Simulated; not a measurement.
Consider the substitution at a C–Ga bond: `[OH][Ga]([F])[CH2][SiH3]` + `OC(O)=S` → `OC(=S)OC[SiH3]` + `[OH][GaH][F]`.

Program: an electronic-structure code. Geometries: PBE0-D4/def2-TZVP. ΔE: electronic, gas phase. CCSD(T)/CBS adds triple-zeta CCSD(T) − MP2 to the extrapolated MP2 energy (def2 sets, frozen cores). DFT in def2-TZVPP. For Ga outer-core shells are correlated without core-valence functions, which leaves a few kJ/mol of doubt a bond. Scalar relativity is left out up to krypton. One conformer a species, not always the lowest.

| level | ΔE (kJ/mol) |
| --- | --- |
| PBE | 105.6 |
| CCSD(T)/def2-TZVPP | 110.3 |

Problem. What does CCSD(T)/CBS give? (Estimate.)

Solution. Computed: +114.2 kJ/mol. The listed levels differ from it by -8.6, -3.9 kJ/mol.

Largest T1 diagnostic among the species: 0.016.

From PBE to PBE0 (25 % exact exchange), in def2-TZVPP and without D4, ΔE moves by +4.2 kJ/mol. In def2-TZVPP, CCSD(T) changes the Hartree–Fock value by +12.8 kJ/mol (the triples alone add +0.2 kJ/mol) and MP2 changes it by +20.4 kJ/mol.

CCSD(T)/CBS has its own doubt, a few kJ/mol and more with outer-core shells, so smaller differences from it don't rank the levels.

Wall times of runs on species here: PBE0-D4/def2-TZVP vibrational analysis (2 runs), 34 to 46 s each. They ran on 2 threads of Intel Xeon Platinum 8581C (where recorded). Some shared hosts; development build.
